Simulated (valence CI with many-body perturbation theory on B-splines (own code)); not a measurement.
E1 transitions of Hs76+

Method: valence CI with perturbative core correlation (CI+MBPT): four valence electrons over a frozen Dirac-Fock core [Ar] 3d10, radial functions for each j: 11 s, 11 p, 9 d, 7 f, 5 g, 2 h, 1 i, with the one-electron correlation potential Σ1, the two-electron term Σ2, the three-electron term Σ3, Breit, model QED; selected CI, second order for the rest (own B-spline code, finite nucleus).

The last digits are not significant, and no measured levels were compared; by estimate large intervals hold to a few tenths of a per cent, small ones and those within an open d or f shell to about a per cent.

Lines 201 to 250 of 268 in falling wavelength, among levels below 18158 × 10³ cm⁻¹, chosen from the strongest by gf and those to the six lowest levels. Wavelengths and rates use the calculated energies. Electric multipoles are in the length gauge, E1 and E2 with the static RPA response of the core. Weak lines are less certain than strong ones. Lines between different terms over intervals too small for the method are left out, as are lines whose strength nearly cancels. The highest levels of a list are the least certain.

Levels are named by their leading jj configuration (3d3/2^4 stands for four electrons in 3d with j = 3/2), which in mixed levels can hold well under half, so a name can repeat and another be missing. Letters in brackets count levels of one name in rising energy.

```csv
λ vac (Å),Upper,Lower,A (s⁻¹),S (a.u.) with core polarisation,S without
11.67,(4s^2 4p3/2 4d3/2) J=2,(4s^2 4p1/2 4p3/2) J=2,2.14e+13,8.40e-02,8.78e-02
11.65,(4s 4p1/2 4p3/2 4d3/2) J=3 [b],(4s 4p1/2^2 4p3/2) J=2,1.40e+13,7.63e-02,7.98e-02
11.64,(4s^2 4p3/2 4d3/2) J=3,(4s^2 4p1/2 4p3/2) J=2,2.27e+13,1.24e-01,1.30e-01
11.63,(4s^2 4p3/2 4d3/2) J=1,(4s^2 4p1/2 4p3/2) J=2,3.62e+12,8.43e-03,8.83e-03
11.63,(4s 4p1/2 4p3/2 4d3/2) J=1 [b],(4s 4p1/2^2 4p3/2) J=2,1.35e+13,3.15e-02,3.29e-02
11.61,(4s^2 4d3/2^2) J=0,(4s^2 4p1/2 4d3/2) J=1,5.99e+13,4.62e-02,4.84e-02
11.60,(4s 4p1/2 4p3/2 4d3/2) J=2 [c],(4s 4p1/2^2 4p3/2) J=2,2.97e+13,1.14e-01,1.20e-01
11.60,(4s 4p1/2 4p3/2 4d3/2) J=1 [d],(4s 4p1/2^2 4p3/2) J=1,3.77e+13,8.71e-02,9.12e-02
11.59,(4s^2 4p3/2 4d3/2) J=2,(4s^2 4p1/2 4p3/2) J=1,1.41e+13,5.42e-02,5.67e-02
11.59,(4s 4p1/2 4p3/2 4d3/2) J=1 [c],(4s 4p1/2^2 4p3/2) J=2,1.32e+13,3.03e-02,3.17e-02
11.58,(4s 4p1/2 4p3/2 4d3/2) J=3 [c],(4s 4p1/2^2 4p3/2) J=2,1.29e+13,6.90e-02,7.23e-02
11.57,(4s 4p1/2 4p3/2 4d3/2) J=2 [d],(4s 4p1/2^2 4p3/2) J=1,2.21e+13,8.46e-02,8.86e-02
11.56,(4s^2 4p3/2 4d3/2) J=0,(4s^2 4p1/2 4p3/2) J=1,2.82e+13,2.15e-02,2.25e-02
11.56,(4s^2 4p3/2 4d3/2) J=1,(4s^2 4p1/2 4p3/2) J=1,2.61e+13,5.97e-02,6.25e-02
11.55,(4s 4p1/2 4p3/2 4d3/2) J=0 [b],(4s 4p1/2^2 4p3/2) J=1,2.92e+13,2.22e-02,2.32e-02
11.54,(4s^2 4p1/2 4d3/2) J=1,(4s^2 4p1/2^2) J=0,3.96e+13,9.01e-02,9.43e-02
11.42,(4s^2 4d3/2^2) J=2,(4s^2 4p1/2 4d3/2) J=2,2.62e+13,9.61e-02,1.01e-01
11.35,(4s 4p1/2 4p3/2 4d3/2) J=1 [d],(4s 4p1/2^2 4p3/2) J=2,2.25e+11,4.86e-04,5.09e-04
11.33,(4s 4p1/2 4p3/2 4d3/2) J=2 [d],(4s 4p1/2^2 4p3/2) J=2,1.57e+12,5.63e-03,5.88e-03
11.22,(4s 4p1/2 4p3/2 4d5/2) J=2 [a],(4s^2 4p1/2 4d3/2) J=2,4.73e+10,1.65e-04,1.72e-04
11.13,(4s 4p1/2 4p3/2 4d5/2) J=3 [a],(4s^2 4p1/2 4d3/2) J=2,3.37e+08,1.60e-06,1.68e-06
11.05,(4s 4p1/2 4p3/2 4d5/2) J=3 [b],(4s^2 4p1/2 4d3/2) J=2,1.41e+09,6.59e-06,6.88e-06
11.03,(4s 4p1/2 4p3/2 4d5/2) J=1 [a],(4s^2 4p1/2 4d3/2) J=2,7.08e+10,1.41e-04,1.47e-04
10.99,(4s 4p1/2 4p3/2 4d5/2) J=2 [b],(4s^2 4p1/2 4d3/2) J=2,4.18e+11,1.37e-03,1.43e-03
10.94,(4s 4p1/2 4p3/2 4d5/2) J=3 [c],(4s^2 4p1/2 4d3/2) J=2,2.20e+09,9.95e-06,1.04e-05
10.89,(4s 4p1/2 4p3/2 4d5/2) J=1 [b],(4s^2 4p1/2 4d3/2) J=2,3.22e+09,6.17e-06,6.33e-06
10.85,(4s^2 4d3/2^2) J=2,(4s 4p1/2^2 4p3/2) J=1,1.37e+10,4.32e-05,4.54e-05
10.79,(4s 4p1/2 4p3/2 4d5/2) J=1 [c],(4s^2 4p1/2 4d3/2) J=2,1.41e+10,2.63e-05,2.72e-05
10.77,(4s 4p1/2 4p3/2 4d5/2) J=2 [c],(4s^2 4p1/2 4d3/2) J=2,5.39e+09,1.66e-05,1.73e-05
10.76,(4s 4p1/2 4p3/2 4d5/2) J=3 [d],(4s^2 4p1/2 4d3/2) J=2,5.40e+09,2.32e-05,2.43e-05
10.73,(4s 4p1/2 4p3/2 4d5/2) J=2 [d],(4s^2 4p1/2 4d3/2) J=2,8.58e+08,2.62e-06,2.74e-06
10.70,(4s^2 4d3/2^2) J=0,(4s 4p1/2^2 4p3/2) J=1,3.04e+09,1.84e-06,1.91e-06
10.67,(4s 4p1/2 4p3/2 4d5/2) J=2 [a],(4s 4p1/2^2 4p3/2) J=1,1.71e+10,5.12e-05,5.34e-05
10.63,(4s^2 4d3/2^2) J=2,(4s 4p1/2^2 4p3/2) J=2,1.55e+09,4.61e-06,4.80e-06
10.50,(4s 4p1/2 4p3/2 4d5/2) J=1 [a],(4s 4p1/2^2 4p3/2) J=1,3.81e+11,6.53e-04,6.84e-04
10.47,(4s 4p1/2 4p3/2 4d5/2) J=2 [b],(4s 4p1/2^2 4p3/2) J=1,2.41e+11,6.83e-04,7.14e-04
10.46,(4s 4p1/2 4p3/2 4d5/2) J=2 [a],(4s 4p1/2^2 4p3/2) J=2,1.32e+11,3.72e-04,3.89e-04
10.38,(4s 4p1/2 4p3/2 4d5/2) J=3 [a],(4s 4p1/2^2 4p3/2) J=2,2.40e+11,9.28e-04,9.72e-04
10.38,(4s 4p1/2 4p3/2 4d5/2) J=1 [b],(4s 4p1/2^2 4p3/2) J=1,8.00e+10,1.32e-04,1.39e-04
10.35,(4s^2 4p3/2 4d5/2) J=2,(4s^2 4p1/2 4p3/2) J=2,4.17e+10,1.14e-04,1.19e-04
10.32,(4s 4p1/2 4p3/2 4d5/2) J=3 [b],(4s 4p1/2^2 4p3/2) J=2,9.02e+10,3.42e-04,3.59e-04
10.30,(4s 4p1/2 4p3/2 4d5/2) J=1 [a],(4s 4p1/2^2 4p3/2) J=2,8.49e+09,1.37e-05,1.45e-05
10.30,(4s^2 4p3/2 4d5/2) J=2,(4s^2 4p1/2 4p3/2) J=1,1.04e+10,2.81e-05,2.94e-05
10.29,(4s 4p1/2 4p3/2 4d5/2) J=1 [c],(4s 4p1/2^2 4p3/2) J=1,8.66e+09,1.40e-05,1.47e-05
10.28,(4s 4p1/2 4p3/2 4d5/2) J=0,(4s 4p1/2^2 4p3/2) J=1,1.30e+12,6.97e-04,7.28e-04
10.27,(4s 4p1/2 4p3/2 4d5/2) J=2 [c],(4s 4p1/2^2 4p3/2) J=1,3.87e+09,1.03e-05,1.08e-05
10.26,(4s 4p1/2 4p3/2 4d5/2) J=2 [b],(4s 4p1/2^2 4p3/2) J=2,1.98e+11,5.27e-04,5.50e-04
10.23,(4s 4p1/2 4p3/2 4d5/2) J=2 [d],(4s 4p1/2^2 4p3/2) J=1,1.51e+11,3.99e-04,4.17e-04
10.22,(4s 4p1/2 4p3/2 4d5/2) J=3 [c],(4s 4p1/2^2 4p3/2) J=2,2.64e+11,9.72e-04,1.02e-03
10.20,(4s^2 4p3/2 4d5/2) J=3,(4s^2 4p1/2 4p3/2) J=2,9.27e+09,3.40e-05,3.58e-05
```

The run behind this took 6.1 min (wall time) on one thread of Arm Neoverse N1. The host was shared, so the time is rough.
